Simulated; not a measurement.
Sb, 51 electrons, occupied as [Kr] 4d10 5s2 5p3.

All-electron calculation, scalar-relativistic Kohn-Sham, AM05, spin-polarised, spherical densities, point nucleus; open shells are filled with parallel spins first (spin-orbit coupling, left out, can overturn this in heavy ions). Program: a radial shooting solver on a logarithmic mesh with Libxc functionals.

Energy parts (eV):
total: -176227.874
kinetic: 184280.164
electron-nucleus: -426378.277
Hartree: 70356.894
exchange-correlation: -4486.655

Orbitals (lengths in bohr, moments of r in powers of bohr; r(max) is where P^2 peaks; r(90%) holds 90 % of the orbital's charge):
orbital  occ.  eigenvalue (eV)      <r^4>  r(90%)   r(max)   <1/r>
1s up       1        -30272.84  3.133e-06  0.0511  0.01836   54.28
1s down     1        -30272.77  3.133e-06  0.0511  0.01836   54.28
2s up       1        -4607.275  0.0005412   0.190   0.1038   12.40
2s down     1        -4607.246  0.0005412   0.190   0.1038   12.40
2p up       3        -4137.644  0.0003896   0.174  0.08308   11.91
2p down     3        -4137.594  0.0003896   0.174  0.08308   11.91
3s up       1        -902.5590    0.02389   0.487   0.3002   4.417
3s down     1        -902.5044    0.02389   0.487   0.3002   4.417
3p up       3        -749.5065    0.02519   0.494   0.2937   4.206
3p down     3        -749.4453    0.02518   0.494   0.2937   4.206
3d up       5        -515.6227    0.02256   0.481   0.2441   3.975
3d down     5        -515.5660    0.02255   0.481   0.2441   3.975
4s up       1        -148.2331     0.7450    1.14   0.7224   1.760
4s down     1        -148.1262     0.7434    1.14   0.7225   1.760
4p up       3        -101.3172      1.069    1.25   0.7622   1.602
4p down     3        -101.2019      1.061    1.25   0.7623   1.603
4d up       5         -33.2918      2.928    1.60   0.8475   1.291
4d down     5         -33.0285      2.776    1.58   0.8470   1.298
5s up       1         -13.4326      50.36    3.29    1.907  0.5794
5s down     1         -11.5250      50.92    3.28    1.872  0.5891
5p up       3          -5.4299      154.2    4.34    2.343  0.4462
5p down     0          -3.4748      229.5    4.76    2.328  0.4308

The highest occupied level is 5p up at -5.430 eV. For comparison, the ionisation energy in NIST's Atomic Spectra Database is 8.608 eV (measured). In exact Kohn-Sham theory the highest level is minus the ionisation energy, but local and semilocal functionals leave it too shallow, through self-interaction and a potential that decays too fast; potentials with the right tail come closer. Spin moment in Bohr magnetons: 3. Summed over all electrons, <r^2> = 60.94 bohr^2, which gives a Langevin (diamagnetic) susceptibility term of -48.3 x 10^-6 cm^3/mol.

The calculation behind this took 0.21 s on one thread (processor not recorded).
